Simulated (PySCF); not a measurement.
# Spin states and ions at one geometry of Bi(CH3)2Br3

PySCF 2.14.0, RKS PBE0, Bi def2-SVP with ECP60, C def2-SVP, H def2-SVP, Br def2-SVP; non-relativistic Hamiltonian with scalar-relativistic core potentials where named; density fitting; no spin-orbit coupling; singlets restricted, open shells unrestricted. The geometry is relaxed for charge 0, singlet, vacuum:

```xyz
12

Bi    0.0000    0.0000    0.0000
C     0.0000    0.0000    2.2457
H    -1.0608    0.0000    2.5203
H     0.5304   -0.9186    2.5203
H     0.5304    0.9186    2.5203
C     0.0000    0.0000   -2.2457
H    -1.0608    0.0000   -2.5203
H     0.5304    0.9186   -2.5203
H     0.5304   -0.9186   -2.5203
Br    2.6814    0.0000    0.0000
Br   -1.3407    2.3221    0.0000
Br   -1.3407   -2.3221    0.0000
```

Energies count from the relaxed state; an electron taken off or put on is at rest in vacuum. Charges and spins are Mulliken's.

```csv
state,energy (eV),spin squared,charge on Bi1 (e),spin on Bi1 (e),dipole about the centre of mass (D)
"charge 0, singlet, vacuum",0.00,0.00,0.81,0.00,0.00
"charge +1, doublet, vacuum",9.46,0.76,0.76,-0.13,0.00
"charge -1, doublet, vacuum",-2.14,0.76,0.86,0.05,0.00
```

**Question.** What does the state charge 0, triplet, vacuum give?

**Answer.** energy (eV) 2.56, spin squared 2.03, charge on Bi1 (e) 0.80, spin on Bi1 (e) -0.04, dipole about the centre of mass (D) 0.00.

With an electron taken off (doublet) the charges change, summed by element, by Bi -0.06 e, C +0.05 e, H +0.26 e, Br +0.75 e. The vertical ionisation energy is 9.46 eV, against −ε(HOMO) = 7.83 eV of the relaxed state. The level lies 1.6 eV too high, as is usual for semilocal functionals and global hybrids, which keep a self-interaction error.

With an electron put on (doublet) the charges change, summed by element, by Bi +0.05 e, C -0.18 e, H -0.38 e, Br -0.49 e. The vertical electron affinity is 2.14 eV, against −ε(LUMO) = 3.67 eV of the relaxed state. The basis has no diffuse functions, which an added electron needs.

Open shells may have lower solutions than those found.

No frequency check is given that shows the relaxed geometry to be a minimum.

Time and hardware: 5 timed runs behind this (inputs of 12 atoms) took 10 to 82 s of wall time each (median 20 s), on 4 threads of Intel Xeon 6975P-C (Granite Rapids). The hosts were shared, so the times are rough.
